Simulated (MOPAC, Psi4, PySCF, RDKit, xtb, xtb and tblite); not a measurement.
Two geometries of C4H8OSi, SMILES C#CC[SiH2]OC, singlet, relaxed at GFN2-xTB with one dihedral held; other torsions can differ between them too.

Structure A

```
14

C      1.6486    -3.0777     0.7339
C      1.5241    -2.0154     0.1949
C      1.3360    -0.7347    -0.4410
Si    -0.0737     0.2733     0.3839
O     -1.5147    -0.4539     0.2559
C     -1.8856    -1.7986     0.1818
H      1.7794    -4.0101     1.1956
H      2.2744    -0.1792    -0.3949
H      1.1094    -0.8986    -1.4986
H     -0.3106     1.5175    -0.3368
H      0.2859     0.4537     1.7939
H     -1.1290    -2.3953    -0.3305
H     -2.8291    -1.8588    -0.3636
H     -2.0266    -2.2052     1.1865
```

Structure B

```
14

C      1.6325    -3.0588     0.6332
C      1.5133    -1.9827     0.1207
C      1.3329    -0.6863    -0.4846
Si    -0.0800     0.3027     0.3568
O     -1.4957    -0.4805     0.3251
C     -1.9013    -1.7174    -0.1832
H      1.7570    -4.0020     1.0742
H      2.2722    -0.1347    -0.4192
H      1.1116    -0.8237    -1.5470
H     -0.2694     1.5405    -0.4019
H      0.2329     0.5179     1.7671
H     -1.0608    -2.4082    -0.2719
H     -2.3603    -1.5810    -1.1660
H     -2.6420    -2.1399     0.4985
```

Problem. Which is lower in energy at the level PBE0-D3(BJ)/def2-TZVP // GFN2-xTB (Psi4), and by how much?

Solution. A is lower, by 1.79 kJ/mol (dihedral C3–Si4–O5–C6: 30° in A, 0° in B).

E(B) − E(A) in kJ/mol at the other levels, on the same two geometries: GFN2-xTB (xtb and tblite) 2.29; MMFF94 // GFN2-xTB (RDKit) 4.72; PBE0/def2-TZVP // GFN2-xTB (Psi4) 1.73; PBE/def2-TZVP // GFN2-xTB (Psi4) 1.97; PBE-D3(BJ)/def2-TZVP // GFN2-xTB (Psi4) 2.02; UFF // GFN2-xTB (RDKit) 8.03; PM7, restricted, heats of formation // GFN2-xTB (MOPAC) 2.36; PM3, restricted, heats of formation // GFN2-xTB (MOPAC) 3.41; GFN1-xTB // GFN2-xTB (xtb) -0.73; restricted B3LYP/6-31G*, spherical d, density fitting // GFN2-xTB (PySCF) 2.12; restricted MP2 (frozen core)/6-31G*, spherical d // GFN2-xTB (PySCF) 2.41; restricted M06-2X/6-31G*, spherical d, density fitting // GFN2-xTB (PySCF) 2.29; restricted Hartree-Fock/3-21G // GFN2-xTB (PySCF) 0.83.
